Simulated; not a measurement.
Reaction (ligand exchange at the Si–C bond): `NC#C[SiH2][SiH3]` + `N[SiH2]F` → `F[SiH2]N[SiH2][SiH3]` + `C#CN`

Calculated with an electronic-structure code (gas phase, PBE0-D4/def2-TZVP geometries, no zero-point term in ΔE). CCSD(T)/CBS is the MP2 limit (def2-TZVPP, def2-QZVPP) plus CCSD(T) − MP2 in def2-TZVPP, frozen cores. This one scheme is used for every species. DFT in def2-TZVPP. B3LYP here is the variant with VWN-RPA as its local correlation; programs differ in this. One conformer a species, not always the lowest.

**Question.** Is it downhill or uphill in electronic energy at CCSD(T)/CBS, and by how much? (Best estimate.)

**Answer.** The program gave: Nearly level: ΔE = -0.6 kcal/mol.

**Question.** What do these levels give: r2SCAN-D4, PBE, r2SCAN, B3LYP, MP2/def2-QZVPP, CCSD/CBS(def2)? (Best estimate.)

**Answer.** The program gave: r2SCAN-D4 1.5, PBE 2.4, r2SCAN 1.7, B3LYP 1.1, MP2/def2-QZVPP 0.1, CCSD/CBS(def2) -0.9 kcal/mol.

Largest T1 diagnostic among the species: 0.013.

From PBE to PBE0 (25 % exact exchange), in def2-TZVPP and without D4, ΔE moves by −0.8 kcal/mol. The D4 term adds −1.2 kcal/mol with B3LYP and −0.7 kcal/mol with PBE0; it sums over pairs of atoms, weighted by their polarisabilities, and B3LYP, whose exchange is more repulsive, gets the larger term.

Wall times of runs on species here (6 to 13 atoms): PBE0-D4/def2-TZVPP single point (4 runs), 0.6 to 3.6 s each on 2 to 4 threads; CCSD(T)/def2-QZVPP single point, 2.9 min on 2 threads. They ran on Arm Neoverse V1 or Arm Neoverse V2 (where recorded). Some hosts were shared, so the times are rough. The program was a development build.
